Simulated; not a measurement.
Start from `COB(OC)OC` and change one element to get `C[O][In]([O]C)[O]C`.

PBE0-D4/def2-TZVP geometries, multiplicity 1. Each molecule was computed in one conformer, which needn't be the lowest.

Elements past krypton have def2 core potentials.

```tsv
property	`COB(OC)OC`
HOMO–LUMO gap (ωB97M-V/def2-TZVPP) / eV	12.85
LUMO energy (ωB97M-V/def2-TZVPP) / eV	2.30
HOMO energy (B3LYP/def2-TZVPP) / eV	-7.89
HOMO–LUMO gap (PBE/def2-TZVPP) / eV	6.79
HOMO energy (PBE0/def2-TZVPP) / eV	-8.14
HOMO–LUMO gap (B3LYP/def2-TZVPP) / eV	8.60
```

Question: What does the change do to each property? (Best estimate.)

Answer: the program gave:
| property | `C[O][In]([O]C)[O]C` | shift |
| --- | --- | --- |
| HOMO–LUMO gap (ωB97M-V/def2-TZVPP) / eV | 10.15 | -2.70 |
| LUMO energy (ωB97M-V/def2-TZVPP) / eV | 0.09 | -2.21 |
| HOMO energy (B3LYP/def2-TZVPP) / eV | -7.40 | 0.49 |
| HOMO–LUMO gap (PBE/def2-TZVPP) / eV | 3.35 | -3.44 |
| HOMO energy (PBE0/def2-TZVPP) / eV | -7.64 | 0.50 |
| HOMO–LUMO gap (B3LYP/def2-TZVPP) / eV | 5.26 | -3.34 |

With PBE0 the HOMO rises by 0.50 eV and the LUMO falls by 2.84 eV, so the gap narrows by about 3.34 eV. PBE moves the HOMO by 0.49 eV and ωB97M-V by 0.49 eV.

B3LYP here is the variant with VWN-RPA as its local correlation; programs differ in this.

Positive LUMOs are unbound, so they and the gaps depend on the basis.

Wall times of runs on species here (16 atoms): PBE0-D4/def2-TZVPP single point (2 runs), 2.3 to 6.5 s each; B97M-V/def2-TZVPP single point (2 runs), 3.3 to 7 s each; PBE0-D4/def2-TZVP relaxation (2 runs), 42 to 91 s each; PBE0-D4/def2-TZVP vibrational analysis (2 runs), 3.2 to 3.6 min each. They ran on one NVIDIA H100 GPU, with 2 threads of AMD EPYC 7R13. The hosts and some GPUs were shared, and the program was a development build.
